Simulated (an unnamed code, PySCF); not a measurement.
Reaction R1 → P1, each structure at its B3LYP-D3(BJ)/def2-TZVP stationary point, reached from a drawn start; harmonic modes at that level show minima.
R1, H9NOSn2 (SMILES N.[SnH3][O][SnH3]) (charge 0, multiplicity 1, Z-matrix in Å and degrees):
```
O
Sn 1 1.9709
Sn 1 1.9944 2 126.91
H 3 1.7065 1 110.86 2 -114.32
H 3 1.7065 4 116.78 1 128.26
H 2 1.7104 1 104.16 3 -179.93
H 2 1.7145 6 111.93 1 -117.22
H 2 1.7145 6 111.92 7 -125.56
H 3 1.7381 4 108.11 5 122.08
H 1 2.1646 2 143.31 6 0.05
N 10 1.0162 1 120.95 2 -180.00
H 11 1.0127 10 108.87 1 -121.05
H 11 1.0127 12 108.31 10 118.22
```
P1, H9NOSn2 (SMILES [NH2][SnH3].[OH][SnH3]) (charge 0, multiplicity 1):
```xyz
13

Sn    -1.340    -1.347    -0.088
H     -2.484    -2.509    -0.635
H     -1.340    -0.026    -1.198
H     -1.773    -0.790     1.469
N      0.427    -2.362     0.046
H      1.196    -1.703     0.085
H      0.580    -2.993    -0.732
Sn     0.740     2.330    -0.179
H     -0.854     2.891     0.071
H      1.084     1.950    -1.801
H      1.897     3.374     0.531
O      0.922     0.563     0.735
H      0.944     0.622     1.695
```

P less R. No zero-point or thermal terms; no spin–orbit coupling. One arrangement of each flexible species, with no search for the lowest. No counterpoise correction.

Correlated levels freeze the cores. In cc and def2 sets filled d and f shells under p-block atoms count as core.

Codes used: unnamed code; PySCF for the D3/D4 terms. Each number belongs to the level named beside it. Elements past Kr take the def2 small-core potentials, without spin–orbit coupling.

Total energies in hartree:

| structure | PBE/def2-TZVPPD | B3LYP-D3(BJ)/def2-TZVPPD | CCSD(T)/def2-TZVPPD |
|---|---|---|---|
| R1 | -563.861075 | -564.211647 | -562.097454 |
| P1 | -563.847591 | -564.197890 | -562.082389 |

Task: Work out the reaction energy at each level in kcal/mol (1 hartree = 627.50947 kcal/mol), and say how far PBE/def2-TZVPPD lies from CCSD(T)/def2-TZVPPD.

Result: 
- PBE/def2-TZVPPD: (-563.847591) − (-563.861075) = 0.013484 hartree = 8.46 kcal/mol
- B3LYP-D3(BJ)/def2-TZVPPD: (-564.197890) − (-564.211647) = 0.013757 hartree = 8.63 kcal/mol
- CCSD(T)/def2-TZVPPD: (-562.082389) − (-562.097454) = 0.015065 hartree = 9.45 kcal/mol
PBE/def2-TZVPPD less CCSD(T)/def2-TZVPPD: -0.99 kcal/mol. CCSD(T)/def2-TZVPPD is the level counted from, the highest shown, and no exact or measured value.
